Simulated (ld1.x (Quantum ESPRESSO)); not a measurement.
## Transferability test, PAW potential for fermium (Fm)

```json
{"Element": "fermium (Fm)", "Generator": "ld1.x (Quantum ESPRESSO) 7.5", "Type": "PAW", "Functional": "LDA (PZ)", "Relativity": "fully relativistic", "Frozen core": "[Xe] 4f14 5d10 6s2", "Valence charge": "20", "Reference configuration": "5f12 6p6 6d0 7s2 7p0", "Partial waves": "7s (bound): rcut 2.80, rcutus 3.45 bohr; 7s channel at 0.05 Ry: rcut 2.80, rcutus 3.45 bohr; 6p (bound): rcut 2.10, rcutus 2.40 bohr; 7p (bound, empty): rcut 2.10, rcutus 2.40 bohr; 6d (bound, empty): rcut 3.10, rcutus 4.25 bohr; 6d channel at 2.3 Ry: rcut 3.10, rcutus 4.25 bohr; 5f (bound): rcut 1.40, rcutus 1.60 bohr; 5f channel at 0.9 Ry: rcut 1.40, rcutus 1.60 bohr", "Local potential": "all-electron potential smoothed inside 2.05 bohr (lloc = -1)", "Core correction": "a·sin(br)/r model core, default radius (core density twice the valence density)", "Augmentation charge": "PSQ, inside the norm-conserving radii"}
```

Open shells are filled in proportion to 2j + 1 (rel_dist='average').

Energies are relative to the spin-unpolarised reference configuration 5f12 6p6 6d0 7s2 7p0; without spin polarisation the order of configurations can differ from experiment. Not all tests gave a result: test run stopped at test 5 of 7 (negative rho).

```json
{"valence configuration": "5f12 6p6 6d0 7s1 7p0", "charge": "+1", "ΔE all-electron (eV)": "7.034", "error AE − PS (meV)": "-0.3"}
{"valence configuration": "5f12 6p6 6d0 7s0 7p0", "charge": "+2", "ΔE all-electron (eV)": "19.954", "error AE − PS (meV)": "-1.5"}
{"valence configuration": "5f11 6p6 6d0 7s0 7p0", "charge": "+3", "ΔE all-electron (eV)": "47.045", "error AE − PS (meV)": "+87"}
{"valence configuration": "5f12 6p6 6d1 7s1 7p0", "charge": "0", "ΔE all-electron (eV)": "3.552", "error AE − PS (meV)": "+0.2"}
```

Levels in the configuration 5f11 6p6 6d0 7s0 7p0:

```tsv
level	all-electron (eV)	pseudo (eV)
5f j=5/2	-35.947	-35.741
5f j=7/2	-33.856	-33.664
6p j=1/2	-65.543	-65.559
6p j=3/2	-49.740	-49.730
```

The ghost test of this file was not conclusive.

Run time: the run behind this took 7.6 s on one thread (processor not recorded).
